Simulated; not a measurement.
Reaction (formal loss of a carbene): `[NH2][AlH][CH2][SiH3]` → `[CH2]` (triplet) + `[NH2][AlH][SiH3]`

Gas-phase electronic energies from the program, PBE0-D4/def2-TZVP geometries. CBS: MP2 limit from def2 TZ/QZ plus the TZ coupled-cluster correction, frozen cores. This one scheme is used for every species. Functionals use def2-TZVPP. Triplets are unrestricted, without spin–orbit coupling. One conformer a species, not always the lowest.

(1) Is it downhill or uphill in electronic energy at CCSD(T)/CBS, and by how much? (Best estimate.)

(2) What do these levels give: r2SCAN0-D4, ωB97M-V, BLYP, r2SCAN0, CCSD(T)/def2-SVP, SCS-MP2/def2-TZVPP? (Best estimate.)

Largest T1 diagnostic among the species: 0.013.

Results:

(1) The program gave: Uphill: ΔE = +482.4 kJ/mol.

(2) The calculation gave: r2SCAN0-D4 455.6, ωB97M-V 490.8, BLYP 451.8, r2SCAN0 453.1, CCSD(T)/def2-SVP 451.2, SCS-MP2/def2-TZVPP 488.4 kJ/mol.

In def2-TZVPP, CCSD(T) changes the Hartree–Fock value by +136.4 kJ/mol (the triples alone add +11.3 kJ/mol) and MP2 changes it by +159.5 kJ/mol. The D4 term adds +13.0 kJ/mol with B3LYP and +7.0 kJ/mol with PBE0; it sums over pairs of atoms, weighted by their polarisabilities, and B3LYP, whose exchange is more repulsive, gets the larger term. From r2SCAN to r2SCAN0 (25 % exact exchange), in def2-TZVPP and without D4, ΔE moves by −3.0 kJ/mol.

B3LYP here is the variant with VWN-RPA as its local correlation; programs differ in this.

Wall-clock times of runs on species here (3 to 12 atoms): CCSD(T)/def2-SVP single point (3 runs), 0.46 to 4.8 s each; r2SCAN0-D4/def2-TZVPP single point (3 runs), 0.81 to 4.5 s each; PBE0-D4/def2-TZVP relaxation (3 runs), 2.4 s to 1.9 min each; PBE0-D4/def2-TZVP vibrational analysis (3 runs), 1.9 s to 2.4 min each. They ran on 2 to 4 threads of various AMD EPYC processors. The hosts were shared, so the times are rough. The program was a development build.
